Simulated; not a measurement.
A set of 12 reactions (ligand exchange), with CCSD(T)/CBS values in kJ/mol:

| reaction | ΔE |
| --- | --- |
| `C[O][GeH]([Cl])[SeH]` + NH₃ → `C[O][GeH]([NH2])[Cl]` + H₂Se | 49.4 |
| `[OH][Cd][O][SiH3]` + CH₃SH → `C[S][Cd][OH]` + `O[SiH3]` | -55.1 |
| `[NH2][Ge][Cl]` + HCl → `[Cl][Ge][Cl]` + NH₃ | -44.8 |
| `O[SiH2][SiH3]` + `[NH2][GaH][OH]` → `[NH2][GaH][O][SiH3]` + `O[SiH3]` | -111.4 |
| `N[SiH2]N[CH2][AlH2]` + `C/C=C/S` → `C/C=C\[S][AlH2]` + `CN[SiH2]N` | -137.5 |
| `[SiH3][SiH2][GeH2][GeH2][SiH2][GeH3]` + `[CH3][In]([OH])[F]` → `[CH3][In]([F])[O][SiH3]` + `[SiH3][GeH2][GeH2][SiH2][GeH3]` | -95.8 |
| `CN([SiH3])B[SiH3]` + CH₃SH → `CSB[SiH3]` + `CN[SiH3]` | 29.4 |
| `O[SiH](O)C[SiH2]Cl` + `O[SiH](F)S` → `O[SiH](F)S[SiH2]Cl` + `C[SiH](O)O` | -46.2 |
| `[OH][GeH]([PH2])[Br]` + `[SeH][SiH2][SeH]` → `P[Se][SiH2][SeH]` + `[OH][GeH2][Br]` | 13.0 |
| `C=C(N)[SiH2][SiH3]` + `[OH][Sc]([F])[Cl]` → `[F][Sc]([Cl])[O][SiH3]` + `C=C(N)[SiH3]` | -108.3 |
| `NC(O)N[SiH3]` + `[CH3][AlH][SiH2]S` → `[CH3][AlH][SiH2]S[SiH3]` + `NC(N)O` | -35.1 |
| `BC1[SiH2][SiH2]1` + `N=C(O)Cl` → `BOC(=N)Cl` + `C1[SiH2][SiH2]1` | -41.1 |

Isolated molecules relaxed with PBE0-D4/def2-TZVP; ΔE leaves out vibrations. CCSD(T)/CBS is the MP2 limit (def2-TZVPP, def2-QZVPP) plus CCSD(T) − MP2 in def2-TZVPP, frozen cores. This one scheme is used for every species. Double bonds are as drawn, so ΔE can hold a change between cis and trans. Functionals use def2-TZVPP. B3LYP here is the variant with VWN-RPA as its local correlation; programs differ in this. def2 core potentials past Kr. For Br, Cd, Ga, Ge, In, Sc, Se outer-core shells are correlated without core-valence functions, which leaves a few kJ/mol of doubt a bond. Scalar relativity is left out up to krypton. One conformer a species, not always the lowest. Close contacts that the SMILES don't draw, and that count in the energies: H···Al 1.98 Å in `[CH3][AlH][SiH2]S[SiH3]`.

(1) Give the mean, mean absolute and largest difference (level minus CCSD(T)/CBS, kJ/mol) for: r2SCAN-D4, PBE0-D4, B3LYP-D4, ωB97X-V, B2PLYP, PBE, r2SCAN, B3LYP, HF/def2-TZVPP, SCS-MP2/def2-TZVPP, CCSD(T)/def2-TZVPP, SCS-MP2/def2-QZVPP, MP2/CBS(def2), CCSD/CBS(def2). (Estimate.)

The largest T1 diagnostic in the set is 0.016, for `[OH][Cd][O][SiH3]` (customary mark 0.02).

CCSD(T)/CBS is a level of theory with its own doubt, and the functionals carry their triple-zeta basis error, so these figures describe this set and don't rank the functionals.

Results:

(1) Computed: 
```csv
level,mean,mean absolute,largest
r2SCAN-D4,0.7,5.1,8.7
PBE0-D4,3.4,8.7,20.5
B3LYP-D4,1.3,3.5,10.9
ωB97X-V,1.6,2.9,6.2
B2PLYP,-0.8,4.8,11.0
PBE,5.5,11.1,28.8
r2SCAN,0.4,4.7,-9.3
B3LYP,0.2,6.2,18.4
HF/def2-TZVPP,-7.8,17.3,-39.7
SCS-MP2/def2-TZVPP,-2.2,6.3,-15.3
CCSD(T)/def2-TZVPP,1.5,3.3,8.1
SCS-MP2/def2-QZVPP,-3.3,5.6,-14.4
MP2/CBS(def2),-3.2,5.1,-9.3
CCSD/CBS(def2),-0.6,2.6,6.1
```

Wall-clock times of runs on species here (2 to 20 atoms): PBE0-D4/def2-TZVPP single point (45 runs), 0.2 to 19 s each on 2 to 6 threads, plus one NVIDIA H100 GPU for 4 of the runs; wB97X-V/def2-TZVPP single point (45 runs), 0.6 to 30 s each on 2 to 6 threads, plus one NVIDIA H100 GPU for 4 of the runs; MP2/def2-QZVPP single point (40 runs), 3.6 to 74 s each on 2 to 6 threads, plus one NVIDIA H100 GPU for 8 of the runs; PBE0-D4/def2-TZVP vibrational analysis (35 runs), 1.5 s to 7.7 min each on 2 to 4 threads, plus one NVIDIA H100 GPU for 2 of the runs. They ran on various AMD EPYC, Arm Neoverse and Intel Xeon processors (where recorded). Some hosts and some GPUs were shared, so the times are rough. The program was a development build.
